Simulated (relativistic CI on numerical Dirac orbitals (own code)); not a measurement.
# Radial parameters of Cm⁷³⁺

Method of calculation: Dirac-Coulomb-Breit CI, KLI orbitals optimised for each configuration, model QED, unscaled Slater integrals (own radial code, finite nucleus).

Slater integrals F^k, G^k are unscaled and averaged over j, outside the closed core [Ne]; ζ comes from projecting the Hamiltonian with its Breit term on Σ l·s of the shell.

- 3s2.3p6.3d5: F^2(3d,3d) = 830220, F^4(3d,3d) = 536430, ζ(3d) = 788910 cm⁻¹; <r>(3d) = 0.123, <r^2>(3d) = 0.01753 (bohr units).
- 3s2.3p5.3d6: ζ(3p) = 6.4894e+06, F^2(3d,3d) = 829490, F^4(3d,3d) = 535940, F^2(3p,3d) = 720990, G^1(3p,3d) = 765440, G^3(3p,3d) = 510080, ζ(3d) = 784710 cm⁻¹; <r>(3p) = 0.1352, <r^2>(3p) = 0.02134, <r>(3d) = 0.1231, <r^2>(3d) = 0.01756 (bohr units).
- 3s2.3p4.3d7: F^2(3p,3p) = 708560, ζ(3p) = 6.4884e+06, F^2(3d,3d) = 828740, F^4(3d,3d) = 535430, F^2(3p,3d) = 720660, G^1(3p,3d) = 765510, G^3(3p,3d) = 510000, ζ(3d) = 780530 cm⁻¹; <r>(3p) = 0.1353, <r^2>(3p) = 0.02136, <r>(3d) = 0.1232, <r^2>(3d) = 0.01759 (bohr units).

Give the Racah parameters of the d shell in 3s2.3p6.3d5.

B = F²/49 − 5F⁴/441 = 10861 cm⁻¹ and C = 35F⁴/441 = 42574 cm⁻¹.

Averages of the first 10 configurations, taken without configuration mixing, which lowers the lowest level and can move excited configurations by several eV; other configurations of the list can lie among them:

```csv
Configuration,Parity,States,Average energy above the lowest level (eV)
3s2.3p6.3d5,even,252,498.7
3s2.3p5.3d6,odd,1260,1515.3
3s2.3p4.3d7,even,1800,2543.6
3s.3p6.3d6,even,420,2676.2
3p6.3d7,even,120,4869.5
3s.3p5.3d7,odd,1440,3690.5
3s2.3p6.3d4.4s,even,420,3907.4
3s2.3p6.3d4.4p,odd,1260,4353.3
3s2.3p4.3d6.4s,even,6300,5926.3
3s2.3p5.3d5.4s,odd,3024,4910.9
```

Timing: the run behind this took 1.5 s of wall time on one thread (processor not recorded).
